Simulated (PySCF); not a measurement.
CH8FNSi2, SMILES NC[SiH2][SiH2]F. Atoms are numbered in the order given.

```xyz
13

N     -2.7191     1.0560     1.0191
C     -1.5573     0.1741     0.8699
Si    -0.0837     0.9207    -0.0933
Si     1.6905    -0.6009    -0.3415
F      1.0642    -1.9650    -1.0019
H     -2.4574     1.9188     1.4970
H     -3.0768     1.3358     0.1052
H     -1.8705    -0.7570     0.3668
H     -1.2126    -0.1413     1.8702
H      0.4139     2.1393     0.6207
H     -0.5576     1.3559    -1.4439
H      2.2892    -0.9697     0.9751
H      2.7753    -0.1107    -1.2404
```

Geometry optimised at B3LYP-D3(BJ)/def2-SVP. The structure was generated by enumeration, and PubChem lists no compound with its InChIKey, so it may never have been made. One conformer was computed; it need not be the lowest.

Calculation: PySCF with PBE/def2-TZVP.

ESP charges are fitted to the potential on shells at 1.4 to 2.0 van der Waals radii. Atomic charges (e):

| atom | Löwdin | meta-Löwdin | IAO | ESP fit |
|---|---|---|---|---|
| N1 | -0.16 | -0.48 | -0.56 | -0.93 |
| C2 | -0.48 | -0.32 | -0.41 | 0.32 |
| Si3 | 0.13 | 0.27 | 0.36 | -0.08 |
| Si4 | 0.07 | 0.65 | 0.76 | 0.35 |
| F5 | -0.02 | -0.49 | -0.53 | -0.24 |
| H6 | 0.15 | 0.22 | 0.25 | 0.36 |
| H7 | 0.15 | 0.22 | 0.25 | 0.36 |
| H8 | 0.14 | 0.13 | 0.16 | 0.03 |
| H9 | 0.14 | 0.13 | 0.16 | 0.03 |
| H10 | -0.02 | -0.07 | -0.10 | -0.04 |
| H11 | -0.02 | -0.07 | -0.10 | -0.03 |
| H12 | -0.04 | -0.09 | -0.12 | -0.07 |
| H13 | -0.04 | -0.09 | -0.12 | -0.05 |

Computed Mayer and Wiberg (Löwdin basis) orders of the bonds:
| bond | Mayer | Wiberg |
|---|---|---|
| N1–C2 | 1.04 | 1.47 |
| C2–Si3 | 1.03 | 1.17 |
| Si3–Si4 | 0.93 | 1.11 |
| Si4–F5 | 1.09 | 1.71 |
| N1–H6 | 0.94 | 0.96 |
| N1–H7 | 0.94 | 0.96 |
| C2–H8 | 0.93 | 0.86 |
| C2–H9 | 0.93 | 0.87 |
| Si3–H10 | 0.92 | 0.92 |
| Si3–H11 | 0.93 | 0.92 |
| Si4–H12 | 0.91 | 0.94 |
| Si4–H13 | 0.91 | 0.94 |
